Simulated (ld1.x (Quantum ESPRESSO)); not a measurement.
Pseudopotential generation for arsenic (As): PAW, PBE, fully relativistic.

Input for ld1.x (Quantum ESPRESSO) 7.5:

```
&input
   title='As', zed=33., rel=2, dft='PBE', iswitch=3,
   config='[Ar] 3d10 4s2 4p2 4d-2', rel_dist='average',
   nld=5, rlderiv=2.40, eminld=-4.0, emaxld=5.0, deld=0.02
 /
 &inputp
   pseudotype=3, lpaw=.true., tm=.true., lloc=-2, rcloc=2.05,
   nlcc=.true., new_core_ps=.true., rcore=1.00,
   which_augfun='PSQ', rmatch_augfun_nc=.true.,
   file_pseudopw='As.UPF', file_wfcaegen='ae.wfc', file_wfcncgen='nc.wfc', file_beta='beta', file_chi='chi', file_wfcusgen='us.wfc'
 /
6
4S  1  0   2.00   0.00  1.10  1.50  0.0
4S  1  0   0.00  -0.60  1.10  1.50  0.0
4P  2  1   2.00   0.00  1.95  2.20  0.0
4P  2  1   0.00   1.45  1.95  2.20  0.0
4D  3  2  -2.00  -0.05  1.85  2.10  0.0
4D  3  2  -2.00   2.70  1.85  2.10  0.0
 &test
   configts(1)='4s2 4p2'
 /
```

Command:

```bash
ld1.x < As.in > As.out
```

Output (shortened: banner, matrices, multipoles, cross overlaps and the repeated all-electron block are left out):

```
Program LD1 v.7.5
     --------------------------- All-electron run ----------------------------

     As
     dirac relativistic calculation

     atomic number is 33.00
     dft =PBE   lsd =0 sic =0 latt =0  beta=0.20 tr2=1.0E-14
     Exchange-correlation= PBE
                           (   1   4   3   4   0   0   0)
     mesh =1209 r(mesh) =  99.83237 a.u. xmin = -7.00 dx = 0.01250
     1 Ry =  13.60569312 eV, c = 137.03599908

     n l j   nl                  e(Ry)          e(Ha)          e(eV)
     Spin orbit split results
     1 0 0.5 1S 1( 2.00)      -861.8241      -430.9121    -11725.7147
     2 0 0.5 2S 1( 2.00)      -109.9481       -54.9741     -1495.9205
     2 1 0.5 2P 1( 2.00)       -98.3058       -49.1529     -1337.5188
     2 1 1.5 2P 1( 4.00)       -95.6184       -47.8092     -1300.9545
     3 0 0.5 3S 1( 2.00)       -14.7004        -7.3502      -200.0094
     3 1 0.5 3P 1( 2.00)       -10.7893        -5.3946      -146.7952
     3 1 1.5 3P 1( 4.00)       -10.4201        -5.2100      -141.7720
     3 2 1.5 3D 1( 4.00)        -3.7353        -1.8677       -50.8220
     3 2 2.5 3D 1( 6.00)        -3.6817        -1.8409       -50.0926
     4 0 0.5 4S 1( 2.00)        -1.7162        -0.8581       -23.3507
     4 1 0.5 4P 1( 0.67)        -0.9969        -0.4985       -13.5639
     4 1 1.5 4P 1( 1.33)        -0.9724        -0.4862       -13.2295
     Averaged results
     1 0     1S 1( 2.00)      -861.8241      -430.9121    -11725.7147
     2 0     2S 1( 2.00)      -109.9481       -54.9741     -1495.9205
     2 1     2P 1( 6.00)       -96.5142       -48.2571     -1313.1426
     3 0     3S 1( 2.00)       -14.7004        -7.3502      -200.0094
     3 1     3P 1( 6.00)       -10.5431        -5.2716      -143.4464
     3 2     3D 1(10.00)        -3.7032        -1.8516       -50.3843
     4 0     4S 1( 2.00)        -1.7162        -0.8581       -23.3507
     4 1     4P 1( 2.00)        -0.9805        -0.4903       -13.3410

     final scf error:  9.2E-15 reached in  33 iterations

     Etot =   -4521.187465 Ry,   -2260.593733 Ha,  -61513.889206 eV

     Ekin =    4623.241783 Ry,    2311.620891 Ha,   62902.408927 eV
     Encl =  -10891.226631 Ry,   -5445.613315 Ha, -148182.687268 eV
     Eh   =    1913.675912 Ry,     956.837956 Ha,   26036.887193 eV
     Exc  =    -166.878529 Ry,     -83.439265 Ha,   -2270.498057 eV

     normalization and overlap integrals

     s(1S/1S) =  1.000000  <r> =   0.0455  <r2> =    0.0028  r(max) =   0.0296
     s(2S/2S) =  1.000000  <r> =   0.2025  <r2> =    0.0484  r(max) =   0.1701
     s(2P/2P) =  1.000000  <r> =   0.1746  <r2> =    0.0375  r(max) =   0.1341
     s(2P/2P) =  1.000000  <r> =   0.1783  <r2> =    0.0389  r(max) =   0.1375
     s(3S/3S) =  1.000000  <r> =   0.5981  <r2> =    0.4124  r(max) =   0.5239
     s(3P/3P) =  1.000000  <r> =   0.6099  <r2> =    0.4374  r(max) =   0.5174
     s(3P/3P) =  1.000000  <r> =   0.6205  <r2> =    0.4526  r(max) =   0.5239
     s(3D/3D) =  1.000000  <r> =   0.6745  <r2> =    0.5749  r(max) =   0.4740
     s(3D/3D) =  1.000000  <r> =   0.6792  <r2> =    0.5831  r(max) =   0.4800
     s(4S/4S) =  1.000000  <r> =   1.8751  <r2> =    4.0219  r(max) =   1.5936
     s(4P/4P) =  1.000000  <r> =   2.2879  <r2> =    6.0733  r(max) =   1.8748
     s(4P/4P) =  1.000000  <r> =   2.3258  <r2> =    6.2742  r(max) =   1.9222

     ------------------------ End of All-electron run ------------------------

     --------------------- Generating PAW atomic setup --------------------

      Generating local potential from pseudized AE potential:
      Matching radius rcloc =   2.0500
      Enforcing V''(0)=0 (lloc=-2)

      Local pseudo, rcloc= 2.072 Estimated cut-off energy=     7.03 Ry

      Computing core charge for nlcc:

       r > 1.00 : true rho core
      Core charge pseudized with two Bessel functions
      Integrated core pseudo-charge :  16.12

     Fully relativistic calculation: |psi|^2

     Wfc 4S LC norm =  0.99991436 SC norm =  0.00008336 missing  0.00000227
     Speed at rcutus      1.160 a.u.,  v/c =  0.008464,  (v/c)^2 =  0.00007163

     Wfc 4P LC norm =  0.99994217 SC norm =  0.00005744 missing  0.00000039
     Speed at rcutus      0.688 a.u.,  v/c =  0.005017,  (v/c)^2 =  0.00002517

     Wfc 4P LC norm =  0.99994385 SC norm =  0.00005092 missing  0.00000523
     Speed at rcutus      0.696 a.u.,  v/c =  0.005081,  (v/c)^2 =  0.00002581
      Wfc-us  4S rcutus= 1.497  Estimated cut-off energy=    19.33 Ry
      Wfc-us  4S rcutus= 1.497  Estimated cut-off energy=    20.85 Ry
      Wfc-us  4P rcutus= 2.178  Estimated cut-off energy=    16.21 Ry
      Wfc-us  4P rcutus= 2.178  Estimated cut-off energy=    16.17 Ry
      Wfc-us  4P rcutus= 2.178  Estimated cut-off energy=    26.15 Ry
      Wfc-us  4P rcutus= 2.178  Estimated cut-off energy=    25.57 Ry
      Wfc-us  4D rcutus= 2.124  Estimated cut-off energy=    23.57 Ry
      Wfc-us  4D rcutus= 2.124  Estimated cut-off energy=    23.56 Ry
      Wfc-us  4D rcutus= 2.124  Estimated cut-off energy=    29.57 Ry
      Wfc-us  4D rcutus= 2.124  Estimated cut-off energy=    29.49 Ry

     Required augmentation: PSQ   radius:    2.200000

     Q pseudized with Bessel functions
     Expected ecutrho=     200.5793 due to l1=  0   l2=  2

     Estimated PAW energy = -175.175436 Ryd

     ------------------- End of pseudopotential generation -------------------

     Computing logarithmic derivative in   2.39232
     Computing logarithmic derivative in   2.39232
     Computing the partial wave expansion
     R is outside the sphere for l=    0 j= 0.50
     R is outside the sphere for l=    0 j= 0.50
     R is outside the sphere for l=    1 j= 0.50
     R is outside the sphere for l=    1 j= 0.50
     R is outside the sphere for l=    1 j= 1.50
     R is outside the sphere for l=    1 j= 1.50
     R is outside the sphere for l=    2 j= 1.50
     R is outside the sphere for l=    2 j= 1.50
     R is outside the sphere for l=    2 j= 2.50
     R is outside the sphere for l=    2 j= 2.50

     ---------------------- Testing the pseudopotential ----------------------

     As
     dirac relativistic calculation

     atomic number is 33.00   valence charge is  5.00
     dft = SLA  PW   PBX  PBC   lsd =0 sic =0 latt =0  beta=0.20 tr2=1.0E-14
     mesh =1209 r(mesh) =  99.83237 xmin = -7.00 dx = 0.01250

     n l  j  nl             e AE (Ry)       e PS (Ry)    De AE-PS (Ry)
     1 0 0.5 4S   1( 2.00)       -1.71625       -1.71625        0.00000
     2 1 0.5 4P   1( 0.67)       -0.99693       -0.99693        0.00000
     2 1 1.5 4P   1( 1.33)       -0.97235       -0.97235        0.00000

     eps = 7.1E-16  iter =  3

     Etot =   -4521.187465 Ry,   -2260.593733 Ha,  -61513.889206 eV
     Etotps =  -175.175446 Ry,     -87.587723 Ha,   -2383.383359 eV

     Ekin =      21.718461 Ry,      10.859231 Ha,     295.494719 eV
     Encl =     -36.930894 Ry,     -18.465447 Ha,    -502.470415 eV
     Ehrt =       6.915521 Ry,       3.457760 Ha,      94.090452 eV
     Ecxc =    -166.878533 Ry,     -83.439267 Ha,   -2270.498115 eV
     (Ecc =     -41.422265 Ry,     -20.711132 Ha,    -563.578624 eV)

     ---------------------- End of pseudopotential test ----------------------
```

Generation and configuration tests took about 1.8 s on one core of a shared server CPU.

Transferability test of the new file with ld1.x, input:

```
&input
   title='As', zed=33., rel=2, dft='PBE', iswitch=2,
   config='[Ar] 3d10 4s2 4p2 4d-2', rel_dist='average'
 /
 &test
   file_pseudo='As.UPF', nconf=8,
   configts(1)='4s2 4p2',
   configts(2)='4s2 4p3',
   configts(3)='4s2 4p1',
   configts(4)='4s2 4p0',
   configts(5)='4s2 4p2.5',
   configts(6)='4s1 4p0',
   configts(7)='4s0 4p5',
   configts(8)='4s1 4p4'
 /
```

```bash
ld1.x < As.test.in > As.test.out
```

Pseudopotential blocks of its output, shortened (energy terms left out):

```
     ---------------------- Testing the pseudopotential ----------------------

     n l  j  nl             e AE (Ry)       e PS (Ry)    De AE-PS (Ry)
     1 0 0.5 4S   1( 2.00)       -1.71625       -1.71625        0.00000
     2 1 0.5 4P   1( 0.67)       -0.99693       -0.99693        0.00000
     2 1 1.5 4P   1( 1.33)       -0.97235       -0.97235        0.00000

     eps = 7.1E-16  iter =  3

     Etot =   -4521.187465 Ry,   -2260.593733 Ha,  -61513.889206 eV
     Etotps =  -175.175446 Ry,     -87.587723 Ha,   -2383.383359 eV

     ---------------------- End of pseudopotential test ----------------------

          ---------------------- Testing the pseudopotential ----------------------

     n l  j  nl             e AE (Ry)       e PS (Ry)    De AE-PS (Ry)
     1 0 0.5 4S   1( 2.00)       -1.06502       -1.06403       -0.00099
     2 1 0.5 4P   1( 1.00)       -0.39533       -0.39501       -0.00032
     2 1 1.5 4P   1( 2.00)       -0.37529       -0.37501       -0.00028

     eps = 4.3E-15  iter =  7

     Etot =   -4521.860129 Ry,   -2260.930064 Ha,  -61523.041255 eV
     Etotps =  -175.847853 Ry,     -87.923927 Ha,   -2392.531928 eV
     dEtot_ae =      -0.672663 Ry
     dEtot_ps =      -0.672407 Ry,   Delta E=      -0.000256 Ry

     ---------------------- End of pseudopotential test ----------------------

          ---------------------- Testing the pseudopotential ----------------------

     n l  j  nl             e AE (Ry)       e PS (Ry)    De AE-PS (Ry)
     1 0 0.5 4S   1( 2.00)       -2.45793       -2.46204        0.00410
     2 1 0.5 4P   1( 0.33)       -1.68584       -1.68858        0.00274
     2 1 1.5 4P   1( 0.67)       -1.65636       -1.65900        0.00264

     eps = 1.7E-15  iter =  7

     Etot =   -4519.870229 Ry,   -2259.935115 Ha,  -61495.967297 eV
     Etotps =  -173.857163 Ry,     -86.928581 Ha,   -2365.447202 eV
     dEtot_ae =       1.317236 Ry
     dEtot_ps =       1.318283 Ry,   Delta E=      -0.001047 Ry

     ---------------------- End of pseudopotential test ----------------------
```

The test run then stopped with an error in new_paw_hamiltonian: “negative rho”.
